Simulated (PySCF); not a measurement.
C3H9As, SMILES C[As](C)C (connectivity only; charge and spin as stated), charge +1, multiplicity 2.

Geometry: PBE0-D3(BJ)/def2-SVP. The multiplicity is an assumed one; no other spin state was optimised.

Computed with PBE/def2-TZVP run with PySCF.

Gas-phase values at a fixed geometry.

Task: Estimate the frontier levels, dipole moment and polarisability. (Estimate from the structure and the level; the computed values follow.)

Result: 
```json
{
 "α spin, highest occupied and lowest empty level": "-11.26 and -4.95 eV",
 "β spin, highest occupied and lowest empty level": "-13.72 and -9.91 eV",
 "dipole_moment_about_the_centre_of_nuclear_charge": "0.91 D",
 "mean_static_polarisability": "62.1 bohr³ (9.20 Å³)",
 "polarisability_principal_values": "49.1, 68.6, 68.6 bohr³",
 "⟨S²⟩": "0.752 (pure state 0.75)"
}
```
